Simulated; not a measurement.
Results of a calculation; reference values are marked as such.
The hassium anion Hs- inside a hard spherical wall (all orbitals vanish at R), configuration held at [Rn] 5f14 6d7 7s2 and not refilled when levels cross. Code: a radial shooting solver on a logarithmic mesh with Libxc functionals. Model: scalar-relativistic Kohn-Sham, PBEsol, spin-polarised, spherical densities, finite nucleus; open shells are filled with parallel spins first (spin-orbit coupling, left out, can overturn this in heavy ions); Fermi nuclear charge, rms radius 5.97 fm (estimated from 0.836 A^(1/3) + 0.57 fm). Eigenvalues in eV for spin up, with the zero of energy where the potential of the charges vanishes at infinity; a dash marks a level that is unbound or too diffuse for the functional's potential to be trusted. A positive occupied level is held by the wall or, in an anion where self-interaction has pushed it up, behind a barrier. The pressure on the wall is -dE/dV.

R (bohr)	E (hartree)	kinetic (hartree)	e(6p)	e(5f)	e(7s)	e(6d)	e(7p, empty)	e(7d, empty)	pressure (GPa)
15	-42515.7362	54594.224	-40.137	-35.383	-1.770	1.202	3.025	4.046	0.00264
10	-42515.7327	54594.230	-39.739	-34.991	-1.472	1.555	3.996	6.978	0.0500
8	-42515.7221	54594.287	-39.197	-34.445	-1.072	2.029	4.978	9.899	0.410
5	-42515.4811	54595.490	-34.573	-29.602	2.873	6.108	12.120	25.523	27.4
3	-42512.0340	54609.526	-15.230	-7.612	31.683	27.345	57.320	94.991	1570
2	-42489.8016	54696.039	36.607	46.147	153.29	97.051	219.23	295.38	35700
1.5	-42417.9561	54952.978	158.10	139.36	433.50	256.42	553.84	671.95	305000

Run times: 7 timed runs behind this took 0.35 to 0.47 s of wall time each (median 0.39 s), on one thread (processor not recorded).
